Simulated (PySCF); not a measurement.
## Substituent chemical shifts

Parent skeleton `[CH3:1][N+:2]1([CH3:3])[CH2:4][CH2:5][CH2:6][AlH2-:7]1`; one hydrogen on atom 4 is replaced by X. Hydrogens on one atom are averaged.

Non-relativistic Hamiltonian, a single conformation, equivalent nuclei averaged, in vacuum. Geometry: PBE0-D3(BJ)/def2-SVP; PBE0/pcSseg-1 with gauge-including orbitals; PySCF.

References, each an isolated molecule treated in the same way: $^{13}$C (σref 184.41), $^{1}$H (σref 31.27) against TMS; NH3 for $^{15}$N (σref 265.67); AlH4- for $^{27}$Al (σref 489.28).

Parent (X = H): C1 47.3, N2 49.8, C3 47.3, C4 65.3, C5 26.7, C6 3.4, Al7 100.0, H(C1) 2.34, H(C3) 2.34 ppm. Effects are Δδ = δ(X) − δ(H), positive for deshielding.

Known members:
| X | C1 | N2 | C3 | C4 | C5 | C6 | Al7 | H(C1) | H(C3) |
| --- | --- | --- | --- | --- | --- | --- | --- | --- | --- |
| BH2 | +0.1 | -3.6 | -5.5 | +14.3 | +0.8 | -1.4 | +3.4 | +0.22 | +0.03 |
| nPr | -9.0 | +1.1 | -1.2 | +5.5 | +4.2 | -3.0 | +4.7 | -0.25 | +0.08 |
| propynyl | -0.7 | +4.5 | -8.9 | -3.0 | +7.5 | -4.0 | +0.8 | +0.13 | -0.13 |

Four more derivatives gave (Δδ, ppm):
| compound | C1 | N2 | C3 | C4 | C5 | C6 | Al7 | H(C1) | H(C3) |
| --- | --- | --- | --- | --- | --- | --- | --- | --- | --- |
| 1 | -2.3 | +2.8 | -11.4 | +2.5 | +6.1 | -5.5 | +3.2 | +0.06 | -0.26 |
| 2 | -10.3 | +0.7 | -1.9 | +2.9 | +3.7 | -5.7 | +4.6 | -0.23 | +0.13 |
| 3 | -12.0 | +14.6 | -2.2 | +30.6 | +6.8 | -8.2 | -1.5 | -0.11 | +0.17 |
| 4 | -7.0 | +3.4 | -0.8 | +8.8 | -1.5 | -2.6 | +4.7 | -0.16 | +0.09 |

**Question.** Their substituents are CH2SiH3, OGeH3, allyl, iPr. Which is which?

**Answer.** 1: X = CH2SiH3 (C[N+]1(C)[AlH2-][CH2]C[C@H]1C[SiH3]); 2: X = allyl (C=CC[C@@H]1C[CH2][AlH2-][N+]1(C)C); 3: X = OGeH3 (C[N+]1(C)[AlH2-][CH2]C[C@@H]1[O][GeH3]); 4: X = iPr (CC(C)[C@@H]1C[CH2][AlH2-][N+]1(C)C).

Experimental scales use liquid or dissolved standards, which lie at an offset from isolated NH3 (liquid NH3: subtract about 20 ppm).

Run times: 8 timed runs behind this (PBE0/pcSseg-1 NMR shielding; inputs of 21 to 30 atoms) needed 31 s to 2.7 min of wall time each (median 74 s), on one thread of various AMD EPYC and Arm Neoverse processors (where recorded). Some hosts were shared, so the times are rough.
